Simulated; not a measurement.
Values are calculated unless marked as measured or tabulated.
Spin polarisation of the 6d9 shell in Ds. Start: [Rn] 5f14 6d(up 4.5, down 4.5) 7s(up 0.5, down 0.5); electrons of 6d are moved from spin down to spin up, other shells keep equal spins. Level of theory: scalar-relativistic Kohn-Sham, SCAN, spin-polarised, spherical densities, finite nucleus; meta-GGA in the generalised Kohn-Sham scheme; Fermi nuclear charge, rms radius of each element as measured or else 0.836 A^(1/3) + 0.57 fm (a radial shooting solver on a logarithmic mesh with Libxc functionals).

moment (Bohr magnetons),E - E(0) (eV),e(6d up) (eV),e(6d down) (eV),7s down minus up (eV),6p down minus up (eV)
0,0.000,-5.909,-5.909,0.000,0.000
0.25,-0.006,-5.960,-5.858,0.044,0.132
0.5,-0.025,-6.009,-5.805,0.088,0.267
0.75,-0.058,-6.059,-5.749,0.134,0.407
1,-0.103,-6.110,-5.689,0.180,0.555

At moment 1 the spin-polarisation energy is -0.103 eV and the 6d exchange splitting 0.421 eV, that is 0.421 eV per Bohr magneton; E = -I m^2/4 would give I = 0.413 eV.

Cost: 5 timed runs behind this took 0.36 s of wall time each, on one thread (processor not recorded).
